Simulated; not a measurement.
The gradient vanishes at this geometry of AlBr3 (point group D3h).

```xyz
4

Al     0.0001     0.0000     0.0000
Br    -1.1238     0.0000     1.9462
Br    -1.1238     0.0000    -1.9462
Br     2.2475     0.0000     0.0000
```
Charge 0, spin multiplicity 1.

Q: Minimum or saddle, according to PBE/def2-TZVP, restricted as run?

A: Minimum. Vibrational wavenumbers (cm⁻¹): 86, 86, 164, 222, 490, 490.
